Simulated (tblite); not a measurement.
Species: C8H14OSi.
Structure used (GFN2-xTB), in Å, numbered top down from 1:
```xyz
24
C8H14OSi angstrom
C      4.2977   -0.6811    1.1875
C      3.1828   -0.4239    0.8181
Si     1.4651   -0.0125    0.2404
C      1.5441    1.2326   -1.1857
C      0.2220    0.2495    1.6708
C     -0.6377   -0.9271    1.1642
C     -1.9228   -0.4368    0.5132
O     -1.6031    0.4728   -0.5137
C     -2.7290    0.9866   -1.1652
C      0.3219   -1.5416    0.1244
H      5.2723   -0.9088    1.5133
H      0.5470    1.4800   -1.5314
H      2.1067    0.8259   -2.0199
H      2.0358    2.1469   -0.8690
H      0.6272    0.0589    2.6619
H     -0.3225    1.1884    1.7083
H     -0.9108   -1.6284    1.9571
H     -2.4872   -1.2888    0.0974
H     -2.5651    0.0545    1.2639
H     -3.3162    0.1890   -1.6400
H     -3.3826    1.5288   -0.4685
H     -2.3682    1.6724   -1.9301
H      0.7702   -2.4653    0.4834
H     -0.1593   -1.7523   -0.8261
```

Computed with GFN2-xTB (tblite): harmonic, unscaled wavenumbers at the GFN2-xTB geometry, gas phase. This tight-binding method is rough: wavenumbers can miss measured ones by several per cent, in bad cases by 10 to 20. One conformer, not necessarily the lowest.

Harmonic wavenumbers (cm⁻¹): 47.1, 52.5, 86.4, 86.9, 108.8, 114.0, 138.7, 164.1, 213.8, 230.4, 267.1, 268.4, 336.8, 369.1, 448.3, 568.7, 657.5, 664.6, 677.4, 677.8, 699.3, 724.8, 782.5, 830.2, 842.2, 858.9, 896.1, 952.6, 984.0, 1029.8, 1064.2, 1109.9, 1116.7, 1142.1, 1145.9, 1175.6, 1193.6, 1212.2, 1221.8, 1275.5, 1313.9, 1350.6, 1357.1, 1412.9, 1463.0, 1468.9, 1469.9, 1474.3, 1478.3, 1495.0, 1501.5, 2202.2, 2814.5, 2853.2, 2879.7, 2907.4, 2939.6, 3007.6, 3011.3, 3020.1, 3026.6, 3028.6, 3046.8, 3047.6, 3069.5, 3350.0.

A = 2294, B = 672.4, C = 581.8 MHz; mass 154.081 u (most abundant isotopes); point group Cs, symmetry number 1.

Task: What is the zero-point energy?

Result: Half the sum of the wavenumbers: 43213 cm⁻¹ = 516.95 kJ/mol.

Task: Give the ideal-gas entropy at 500 K and 1 bar in the rigid-rotor, harmonic-oscillator model (classical rotation).

Result: Translation 182.43, rotation 133.06, vibration 293.99: S = 609.5 J/(mol K).

Task: And Cp and H(500 K) − H(0)?

Result: Cp = 299.49 J/(mol K), of which vibrations give 266.24 (their classical limit is 66 R = 548.8); H(500 K) − H(0) = 88.74 kJ/mol without the zero-point energy, 72.11 from vibrations.

Task: What must be added to the electronic energy to get the Gibbs energy at 500 K and 1 bar?

Result: ZPE + [H(500 K) − H(0)] − T·S = 516.95 + 88.74 − 304.74 = 300.95 kJ/mol.

Task: How do the functions run with temperature in this model?

Result: 
| T (K) | S (J/(mol K)) | Cp (J/(mol K)) | H − H(0) (kJ/mol) | G − H(0) (kJ/mol) | ln q(vib) |
| --- | --- | --- | --- | --- | --- |
| 150 | 368.8 | 130.3 | 12.78 | -42.53 | 4.98 |
| 250 | 446.5 | 179.2 | 28.21 | -83.42 | 8.96 |
| 298.15 | 480.2 | 204.3 | 37.44 | -105.74 | 10.78 |
| 400 | 547.6 | 255.8 | 60.91 | -158.12 | 14.49 |
| 600 | 667.4 | 335.9 | 120.56 | -279.88 | 21.43 |
| 900 | 819.7 | 414.4 | 234.05 | -503.70 | 31.02 |

q(vib) and H(0) count from the zero-point level.

Hindered rotation and anharmonicity are outside this model. Other conformers, if any are populated, would add a mixing term that is left out.

Run time: the GFN2-xTB harmonic vibrations run behind this (24 atoms in its input) took 2.1 s on one thread of Intel Xeon at 2.7 GHz. The host was shared with other jobs, which can slow a run.
